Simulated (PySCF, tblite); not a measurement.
Species: C3H12F2Si3.
Structure used (GFN2-xTB), in Å, numbered top down from 1:
```xyz
20
C3H12F2Si3 angstrom
C     -2.495    1.055   -0.092
C     -1.630   -0.195   -0.101
F     -0.822   -0.167    1.040
C     -0.746   -0.315   -1.328
Si     0.603   -1.657   -1.121
Si     2.108   -0.982    0.516
Si     2.172    1.285    0.965
F      1.696    2.035   -0.396
H     -1.862    1.938   -0.145
H     -3.164    1.044   -0.948
H     -3.086    1.101    0.820
H     -2.246   -1.096    0.019
H     -0.274    0.650   -1.519
H     -1.387   -0.530   -2.181
H     -0.112   -2.916   -0.850
H      1.186   -1.819   -2.462
H      1.872   -1.695    1.781
H      3.456   -1.439    0.115
H      1.242    1.818    1.953
H      3.483    1.896    1.184
```

Theory: PBE0/pcSseg-1 in PySCF (dipole) on a GFN2-xTB geometry, gas phase.

Take the most abundant isotopes and a rigid rotor. The values belong to one conformer with, in the numbering `[CH3:1][C@H:2]([F:3])[CH2:4][SiH2:5][SiH2:6][SiH2:7][F:8]`, C1–C2–C4–Si5 167°, C2–C4–Si5–Si6 -67°, C4–Si5–Si6–Si7 -21°, Si5–Si6–Si7–F8 -27°.

(1) Give the principal moments of inertia and the rotational constants in cm⁻¹.

(2) What kind of rotor is it?

(3) Is it planar, by Δ = Ic − Ia − Ib?

(4) Give the other two planar moments, Paa and Pbb, and the rms extents of the mass along the axes.

(5) Where do the levels up to J = 3 lie, in cm⁻¹?

(6) Predict some low-J microwave lines.

(7) Estimate the classical rotational partition function at 10 K, 50 K and 298.15 K.

## Answers

(1) Ia = 391.78, Ib = 579.88, Ic = 768.23 u·Å²; 505379 MHz·u·Å²/I gives 1290, 871.5 and 657.8 MHz, that is A = 0.04303, B = 0.02907, C = 0.02194 cm⁻¹.

(2) An asymmetric top: κ = (2 × 871.5 − 1290 − 657.8)/(1290 − 657.8) = -0.32.

(3) Not planar: Δ = Ic − Ia − Ib = -203.42 u·Å². For a rigid frame Δ = −2 Σ m c², so Σ m c² = 101.71 u·Å² lies off the ab plane: 15.49 from hydrogen and 86.22 from heavier atoms. The atom farthest from that plane is 2.02 Å away.

(4) Paa = Σ m a² = (Ib + Ic − Ia)/2 = 478.17 and Pbb = Σ m b² = (Ia + Ic − Ib)/2 = 290.06 u·Å². With the mass M = 170.02 u, the rms extents √(P/M) along a, b and c are 1.68, 1.31, 0.77 Å.

(5) Above 0(0,0):
J = 1: 1(0,1) 0.0510, 1(1,1) 0.0650, 1(1,0) 0.0721
J = 2: 2(0,2) 0.1509, 2(1,2) 0.1599, 2(1,1) 0.1813, 2(2,1) 0.2231, 2(2,0) 0.2252
J = 3: 3(0,3) 0.2965, 3(1,3) 0.3011, 3(1,2) 0.3434, 3(2,2) 0.3762, 3(2,1) 0.3857, 3(3,1) 0.4650, 3(3,0) 0.4654
The levels of one J sum to (2J + 1)J(J + 1)(A + B + C)/3.

(6) The dipole components are |μa| = 1.52 D, |μb| = 0.27 D, |μc| = 0.25 D. The squared components, which scale the intensities, stand as 1.00 : 0.03 : 0.03 (a : b : c). Some lines, for components of 0.1 D or more:

```csv
type,branch,"J(Ka,Kc)",MHz,lower level (cm⁻¹)
b,Q,"4(3,1) ← 4(2,2)",2160,0.603
a,R,"2(1,2) ← 1(1,1)",2845,0.065
b,R,"2(1,2) ← 1(0,1)",3264,0.051
b,R,"3(1,2) ← 2(2,1)",3606,0.223
b,R,"3(1,3) ← 2(0,2)",4501,0.151
b,R,"2(2,1) ← 1(1,0)",4528,0.072
b,R,"4(1,3) ← 3(2,2)",5395,0.376
a,R,"4(3,1) ← 3(3,0)",6285,0.465
a,R,"5(2,3) ← 4(2,2)",8173,0.603
c,R,"5(1,4) ← 4(0,4)",9902,0.486
b,R,"5(4,2) ← 4(3,1)",11299,0.675
b,R,"5(4,1) ← 4(3,2)",11398,0.672
```

(7) Point group C1, symmetry number σ = 1; q = (√π/σ)·√((kT/h)³/(ABC)), k/h = 20836.6 MHz/K: 6200 at 10 K, 69300 at 50 K, 1010000 at 298.15 K.

Its GFN2-xTB frequencies are all real (lowest 20 cm⁻¹). Zero-point vibration and centrifugal distortion are left out. A rigid rotor knows nothing of internal rotation, which can split or shift real lines.

On Arm Neoverse N1, one thread, no GPU, shared host, this took 69 s and 0.96 GiB of memory at its peak. This is the PBE0/pcSseg-1 job that gave the dipole, with the shieldings it also computed.
